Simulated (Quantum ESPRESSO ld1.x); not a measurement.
Results of a calculation; reference values are marked as such.
Species: the polonium ion Po41+. Configuration: [Kr] 4d7. Code: ld1.x of Quantum ESPRESSO 7.5. Model: Dirac Kohn-Sham, BLYP, spin-unpolarised, spherical densities, point nucleus; open shells are shared between the two j in proportion to 2j + 1.

Spin-orbit splittings of the eigenvalues, e(l+1/2) - e(l-1/2), with zeta = 2 splitting/(2l+1) and mean radii in bohr:

shell  occ.  splitting (eV)  zeta (eV)  <r> j=l-1/2  <r> j=l+1/2
2p        6            2457       1638      0.05291      0.06207
3p        6           562.3      374.9       0.1575       0.1735
3d       10           119.0      47.60       0.1504       0.1552
4p        6           172.5      115.0       0.3398       0.3651
4d        7           35.75      14.30       0.3541       0.3612
5p        0           69.10      46.06       0.6110       0.6462

The calculation behind this took 1.2 s of wall time on one thread (processor not recorded).
